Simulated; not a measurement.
Ga IV, 28 electrons, occupied as [Ar] 3d9.5 4d0.5 (fractional occupations, a model configuration). Method: scalar-relativistic Kohn-Sham, r2SCAN, spin-polarised, spherical densities, finite nucleus; open shells are filled with parallel spins first; meta-GGA in the generalised Kohn-Sham scheme; Fermi nuclear charge, rms radius 3.9973 fm; computed with a radial shooting solver on a logarithmic mesh with Libxc functionals.

X-ray form factor f0, the Fourier transform of the density (f0(0) = 28):

sin(theta)/lambda (1/angstrom),f0 (electrons)
0.05,27.689
0.1,26.871
0.15,25.748
0.2,24.441
0.25,22.998
0.3,21.460
0.4,18.328
0.5,15.442
0.6,13.013
0.8,9.616
1,7.713
1.25,6.438
1.5,5.622
2,4.252

Time and hardware: the run behind this took 0.25 s on one thread (processor not recorded).
